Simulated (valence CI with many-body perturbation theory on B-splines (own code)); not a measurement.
Ts LXXVII: what the settings do

Computed by configuration interaction combined with many-body perturbation theory (CI+MBPT): five valence electrons over a frozen Dirac-Fock core [Kr], radial functions for each j: 6 s, 6 p, 5 d, 5 f, 1 g, with the one-electron correlation potential Σ1, the two-electron term Σ2, the three-electron term Σ3, Breit, model QED; selected CI, second order for the rest, scaled by the run's own slope (own B-spline code, finite nucleus).

No measured spectrum was set against this ion. As an estimate, large intervals hold to a few tenths of a per cent, small ones and those within an open d or f shell to about a per cent. The list stops below the first excitations out of the core. Only levels of the ground parity were solved; by the run's estimate the other parity begins above the list, which can be wrong where configurations are misplaced. The start configuration was taken from a lighter ion of the sequence.

The reference run has the lowest level (4d3/2^4 4d5/2) J=5/2 and an ionisation energy of 6035.09 eV. Its largest variational space holds 9997 state functions.

Levels are named by their leading jj configuration (3d3/2^4 stands for four electrons in 3d with j = 3/2), which in mixed levels can hold well under half, so a name can repeat and another be missing. Letters in brackets count levels of one name in rising energy.

Changed runs:
A. three-electron term on → off
B. natural orbitals for correlation on → off
C. hole-hole ladder in Σ2 on → off; factor on the speed of light 1 → 10; QED terms on → off
D. start configuration 4d5 → 4d6 (bad on purpose)

Excitation energies of the reference run in cm⁻¹, and shifts in cm⁻¹:

| Level | Reference | A | B |
| --- | --- | --- | --- |
| (4d3/2^3 4d5/2^2) J=5/2 [a] | 1492370 | -818 | -690 |
| (4d3/2^3 4d5/2^2) J=7/2 [a] | 1557190 | +104 | -412 |
| (4d3/2^3 4d5/2^2) J=11/2 | 1568430 | +165 | -616 |
| (4d3/2^3 4d5/2^2) J=3/2 [a] | 1570160 | +488 | -246 |
| (4d3/2^3 4d5/2^2) J=9/2 | 1602240 | +441 | -286 |
| (4d3/2^3 4d5/2^2) J=5/2 [b] | 1627820 | +840 | +30 |
| (4d3/2^3 4d5/2^2) J=7/2 [b] | 1650000 | +1404 | +12 |
| (4d3/2^3 4d5/2^2) J=1/2 | 1662110 | +1327 | +252 |
| (4d3/2^3 4d5/2^2) J=3/2 [b] | 1770190 | +2525 | +925 |
| Ionisation energy (eV) | 6035.09 | +0.18 | -0.24 |

Run C ends with another lowest level, (4d3/2^2 4d5/2^3) J=5/2, and an ionisation energy of 6048.30 eV.

Run D: It gave no result: the electrons of core and valence do not add up to the charge. The program said: "core and valence hold 42 electrons, the ion has 41".

Cost: 3 of the runs behind this took 45 to 50 s of wall time each, on one thread of Arm Neoverse V1. The hosts were shared with other jobs.
